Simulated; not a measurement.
Input:
A basis named .json is the Basis Set Exchange file of that set.

Input:
```yaml
crystal:
  periodic: [false, false, false]
  atoms:
    - {symbol: Ta, position_ang: [0.01867734, 0.00040845, 0.00123269]}
    - {symbol: H, position_ang: [-0.87375199, -0.63701980, 1.37772159]}
    - {symbol: H, position_ang: [-0.86491936, 1.41459146, 0.56409135]}
    - {symbol: H, position_ang: [-0.72092265, -1.44927207, -0.66875596]}
    - {symbol: H, position_ang: [-0.71209002, 0.60233918, -1.48238620]}
    - {symbol: H, position_ang: [1.80823832, 0.03954417, 0.11934263]}
basis:
  gaussian:
    orbitals: def2-TZVPPD.json
    fitting: {mean_field: def2-universal-jkfit, correlation: def2-TZVPPD-RIFIT.json}
magnetization: {spin_polarized: false}
correlation: {method: mp2, electrons: outside_noble_gas}
```

Question: Predict the final energy.

Answer: -59.38350 Eh (RI-MP2/def2-TZVPPD). The basis has 144 functions.
